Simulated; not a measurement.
Consider the atomization: `[SiH3][CH2][AlH][Cl]` → Al• + C• + Cl• + 6 H• + Si•.

Isolated molecules relaxed with PBE0-D4/def2-TZVP; ΔE leaves out vibrations. CCSD(T)/CBS is the MP2 limit (def2-TZVPP, def2-QZVPP) plus CCSD(T) − MP2 in def2-TZVPP, frozen cores. This one scheme is used for every species, atoms too. No spin–orbit coupling; open shells (•) take unrestricted orbitals. Spin–orbit coupling would lower the free atoms: a little for Al, C, Cl, Si. Each species was taken in one conformer, which may not be the lowest.

```json
{"species": "`[SiH3][CH2][AlH][Cl]`", "CCSD(T)/CBS(def2) energy (Eh)": "-1032.60790"}
{"species": "Al•", "CCSD(T)/CBS(def2) energy (Eh)": "-241.93820"}
{"species": "C•", "CCSD(T)/CBS(def2) energy (Eh)": "-37.79194"}
{"species": "Cl•", "CCSD(T)/CBS(def2) energy (Eh)": "-459.70966"}
{"species": "H•", "CCSD(T)/CBS(def2) energy (Eh)": "-0.50000"}
{"species": "Si•", "CCSD(T)/CBS(def2) energy (Eh)": "-288.94402"}
```

Problem. Work out ΔE.

Solution. ΔE = 6 × (-0.50000) + (-241.93820) + (-37.79194) + (-459.70966) + (-288.94402) − (-1032.60790) = 1.22408 Eh = +33.31 eV.

Largest T1 diagnostic among the species: 0.018.

From BLYP to BHLYP (50 % exact exchange), in def2-TZVPP and without D4, ΔE moves by +0.24 eV. The D4 term adds +0.36 eV with B3LYP and +0.19 eV with PBE0; it sums over pairs of atoms, weighted by their polarisabilities, and B3LYP, whose exchange is more repulsive, gets the larger term. Leaving LDA and LC-ωPBE aside and taking each functional with its dispersion term where it has one, the values, not all of them listed here, spread over 1.10 eV, from revPBE-D4 to B97M-V. LDA lies +3.81 eV from PBE without D4, its usual overbinding.

B3LYP here is the variant with VWN-RPA as its local correlation; programs differ in this.

For atomizations the MP2-based limit and the directly extrapolated one differ by several kJ/mol either way, and by 10 to 25 for some Ge, Se and Sn compounds, so smaller differences from it don't rank the levels.

Wall times of runs on species here (10 atoms): revPBE-D4/def2-TZVPP single point, 5.5 s; PBE-D4/def2-TZVPP single point, 7 s; PBE0-D4/def2-TZVPP single point, 8.5 s; MP2/def2-QZVPP single point, 47 s; PBE0-D4/def2-TZVP relaxation, 1.9 min; CCSD(T)/def2-TZVPP single point, 6.2 min. They ran on 2 threads of Intel Xeon Platinum 8259CL. The hosts were shared with other jobs. The program was a development build.
